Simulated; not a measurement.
Gd+, 63 electrons, occupied as [Kr] 4d10 4f7 5s2 5p5 5d1 6s1 7s1 (not the ground configuration).

All-electron calculation, scalar-relativistic Kohn-Sham, r2SCAN, spin-polarised, spherical densities, finite nucleus; open shells are filled with parallel spins first (spin-orbit coupling, left out, can overturn this in heavy ions); meta-GGA in the generalised Kohn-Sham scheme; Fermi nuclear charge, rms radius 5.1569 fm. Program: a radial shooting solver on a logarithmic mesh with Libxc functionals.

Energy parts (hartree):
total: -11270.5264
kinetic: 12101.2768
electron-nucleus: -27459.3028
Hartree: 4336.5889
exchange-correlation: -249.0893

Orbitals (lengths in bohr, moments of r in powers of bohr; r(max) is where P^2 peaks):
| orbital | occ. | eigenvalue (hartree) | <r^2> | r(max) | <r> |
|---|---|---|---|---|---|
| 1s up | 1 | -1844.287 | 0.0006551 | 0.01392 | 0.02191 |
| 1s down | 1 | -1844.282 | 0.0006551 | 0.01392 | 0.02191 |
| 2s up | 1 | -305.7457 | 0.01027 | 0.07897 | 0.09326 |
| 2s down | 1 | -305.7427 | 0.01027 | 0.07897 | 0.09326 |
| 2p up | 3 | -272.0224 | 0.008285 | 0.06395 | 0.08238 |
| 2p down | 3 | -272.0175 | 0.008285 | 0.06395 | 0.08237 |
| 3s up | 1 | -68.52979 | 0.06811 | 0.2240 | 0.2441 |
| 3s down | 1 | -68.40327 | 0.06796 | 0.2239 | 0.2438 |
| 3p up | 3 | -58.02729 | 0.06838 | 0.2199 | 0.2429 |
| 3p down | 3 | -57.89964 | 0.06819 | 0.2198 | 0.2425 |
| 3d up | 5 | -44.14836 | 0.05759 | 0.1803 | 0.2214 |
| 3d down | 5 | -44.04728 | 0.05737 | 0.1802 | 0.2210 |
| 4s up | 1 | -14.49234 | 0.3453 | 0.5159 | 0.5533 |
| 4s down | 1 | -14.18781 | 0.3453 | 0.5157 | 0.5533 |
| 4p up | 3 | -11.01390 | 0.3896 | 0.5383 | 0.5854 |
| 4p down | 3 | -10.70878 | 0.3896 | 0.5380 | 0.5854 |
| 4d up | 5 | -6.18312 | 0.4694 | 0.5594 | 0.6363 |
| 4d down | 5 | -5.87381 | 0.4706 | 0.5590 | 0.6369 |
| 4f up | 7 | -0.95872 | 0.8941 | 0.5669 | 0.8354 |
| 4f down | 0 | -0.65975 | 0.9832 | 0.5691 | 0.8674 |
| 5s up | 1 | -2.48067 | 1.938 | 1.188 | 1.314 |
| 5s down | 1 | -2.27192 | 2.027 | 1.206 | 1.344 |
| 5p up | 3 | -1.60447 | 2.591 | 1.335 | 1.513 |
| 5p down | 2 | -1.42887 | 2.698 | 1.358 | 1.546 |
| 5d up | 1 | -0.55485 | 5.572 | 1.773 | 2.190 |
| 5d down | 0 | -0.40182 | 6.018 | 1.795 | 2.260 |
| 6s up | 1 | -0.49876 | 11.84 | 2.932 | 3.251 |
| 6p up | 0 | -0.31873 | 18.95 | 3.519 | 4.090 |
| 6d up | 0 | -0.14672 | 51.36 | 6.315 | 6.801 |
| 7s up | 1 | -0.17661 | 56.99 | 6.900 | 7.200 |

The highest occupied level is 7s up at -4.806 eV. The configuration is held as typed, so some empty levels lie below it. The electron density at the nucleus is 6.58e+05 e/bohr^3 (large components only).

Time and hardware: the calculation behind this needed 0.32 s of wall time on one thread (processor not recorded).
